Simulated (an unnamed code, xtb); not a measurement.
# Ligand exchange: C2H9NSi + B(CH3)2(SiH3) → C2H10Si2 + B(CH3)2(NH2)

Species: C2H9NSi `CC[SiH2]N`, singlet; B(CH3)2(SiH3), singlet; C2H10Si2 `CC[SiH2][SiH3]`, singlet; B(CH3)2(NH2), singlet. The partners trade NH2 for SiH3: Si–NH2 and B–SiH3 bonds give way to Si–SiH3 and B–NH2.

Shapes, held fixed at every level: PBE0-D4/def2-TZVP. Flexible molecules stand in one conformer, not always the lowest. Programs: unnamed code, xtb 6.7.1. The zero-point and thermal change to 298 K, harmonic and unscaled (PBE0-D4/def2-TZVP), is +6.2 kJ/mol.

```json
{"level": "GFN2-xTB", "kind": "semi-empirical", "ΔH(298 K) (kJ/mol)": "-54.6", "less CCSD(T)/CBS estimate": "+47.4"}
{"level": "HF/def2-SVP", "kind": "Hartree–Fock", "ΔH(298 K) (kJ/mol)": "-110.1", "less CCSD(T)/CBS estimate": "-8.1"}
{"level": "HF/def2-TZVPP", "kind": "Hartree–Fock", "ΔH(298 K) (kJ/mol)": "-93.3", "less CCSD(T)/CBS estimate": "+8.7"}
{"level": "SPW92/def2-TZVPP", "kind": "LDA", "ΔH(298 K) (kJ/mol)": "-116.6", "less CCSD(T)/CBS estimate": "-14.6"}
{"level": "wB97M-V/def2-TZVPP", "kind": "range-separated hybrid", "ΔH(298 K) (kJ/mol)": "-101.4", "less CCSD(T)/CBS estimate": "+0.6"}
{"level": "wB97X-V/def2-TZVPP", "kind": "range-separated hybrid", "ΔH(298 K) (kJ/mol)": "-102.0", "less CCSD(T)/CBS estimate": "0.0"}
{"level": "CCSD/def2-TZVPP", "kind": "coupled cluster or CI", "ΔH(298 K) (kJ/mol)": "-102.5", "less CCSD(T)/CBS estimate": "-0.5"}
{"level": "CCSD(T)/CBS estimate", "kind": "coupled cluster or CI", "ΔH(298 K) (kJ/mol)": "-102.0", "less CCSD(T)/CBS estimate": "0.0"}
```

The highest level, CCSD(T)/CBS estimate, gives ΔH(298 K) = -102.0 kJ/mol; the levels span -116.6 to -54.6. The column of differences is taken from that level and isn't an error. No measured value is set beside it here. The CBS estimate extrapolates MP2 from def2-TZVPP and def2-QZVPP and adds CCSD(T) − MP2 in the triple-zeta set, cores frozen.

Cost: PBE0-D4/def2-TZVP vibrational analysis in the unnamed code (4 runs, 12 to 14 atoms), 1.8 to 3.2 min each on 2 to 4 threads. The times give a sense of scale. Some hosts were shared with other jobs. The unnamed code was a development build.
